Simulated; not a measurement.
Reaction (ligand exchange at the Si–N bond): `CN(C)[Si]O` + NH₃ → `N[Si]O` + `CNC`

Gas-phase electronic energies from the program, PBE0-D4/def2-TZVP geometries. CCSD(T)/CBS adds triple-zeta CCSD(T) − MP2 to the extrapolated MP2 energy (def2 sets, frozen cores). This one scheme is used for every species. DFT in def2-TZVPP. HSE06 is defined as in plane-wave codes. One conformer a species, not always the lowest.

```
             level  ΔE (kJ/mol)  difference from CCSD(T)/CBS
         revPBE-D4         13.2                          4.8
           PBE0-D4          7.9                         -0.5
        r2SCANh-D4          7.2                         -1.2
        r2SCAN0-D4          5.9                         -2.5
          BHLYP-D4          4.5                         -3.9
      CAM-B3LYP-D4          4.5                         -3.9
           ωB97M-V          4.7                         -3.7
             HSE06          2.8                         -5.6
  CCSD(T)/def2-SVP          8.8                          0.4
CCSD(T)/def2-TZVPP          9.4                          1.0
       CCSD(T)/CBS          8.4                            0
```

Largest T1 diagnostic among the species: 0.014.

Leaving LDA and LC-ωPBE aside and taking each functional with its dispersion term where it has one, the values, not all of them listed here, spread over 9.3 kJ/mol, from ωB97X-V to revPBE-D4. LDA lies +7.9 kJ/mol from PBE without D4. In def2-TZVPP, CCSD(T) changes the Hartree–Fock value by +21.2 kJ/mol (the triples alone add +4.2 kJ/mol) and MP2 changes it by +24.1 kJ/mol. From BLYP to BHLYP (50 % exact exchange), in def2-TZVPP and without D4, ΔE moves by −3.1 kJ/mol.

CCSD(T)/CBS has its own doubt, a few kJ/mol and more with outer-core shells, so smaller differences from it don't rank the levels.

Wall-clock times of runs on species here (4 to 12 atoms): revPBE-D4/def2-TZVPP single point (4 runs), 0.56 to 1.4 s each; PBE-D4/def2-TZVPP single point (4 runs), 1.1 to 1.8 s each; CAM-B3LYP-D4/def2-TZVPP single point (4 runs), 0.56 to 2.2 s each; r2SCAN0-D4/def2-TZVPP single point (4 runs), 0.86 to 2.5 s each; wB97M-V/def2-TZVPP single point (4 runs), 1.9 to 6 s each; PBE0-D4/def2-TZVP vibrational analysis (4 runs), 7.5 to 86 s each. They ran on 2 to 4 threads of AMD EPYC 7R13 or Intel Xeon 6975P-C (where recorded). Some hosts were shared with other jobs. The program was a development build.
